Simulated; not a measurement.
Values are calculated unless marked as measured or tabulated.
All-electron atom: the manganese ion Mn2+ in [Ar] 3d4.75 4p0.25 (fractional occupations, a model configuration).

Code: a radial shooting solver on a logarithmic mesh with Libxc functionals. Model: scalar-relativistic Kohn-Sham, LDA (Slater exchange, VWN5 correlation), spin-unpolarised, spherical densities, finite nucleus; Fermi nuclear charge, rms radius 3.7057 fm.

Energy parts (eV):
part                      energy
total                 -31433.080
kinetic                31765.182
electron-nucleus      -74647.943
Hartree                12789.839
exchange-correlation   -1340.158

Orbitals (lengths in bohr, moments of r in powers of bohr):
orbital  occ.  eigenvalue (eV)       <r^4>
1s          2        -6434.721  0.00006440
2s          2        -762.1106     0.01502
2p          6        -649.6947     0.01157
3s          2        -105.2854       1.140
3p          6         -74.3215       1.610
3d       4.75         -26.3343       6.394
4p       0.25         -14.6985       167.0

The highest occupied level is 4p at -14.698 eV. Summed over all electrons, <r^2> = 18.40 bohr^2, which gives a Langevin (diamagnetic) susceptibility term of -14.6 x 10^-6 cm^3/mol. The electron density at the nucleus is 1.318e+04 e/bohr^3 (large components only).

Run time: the run behind this took 0.06 s of wall time on one thread (processor not recorded).
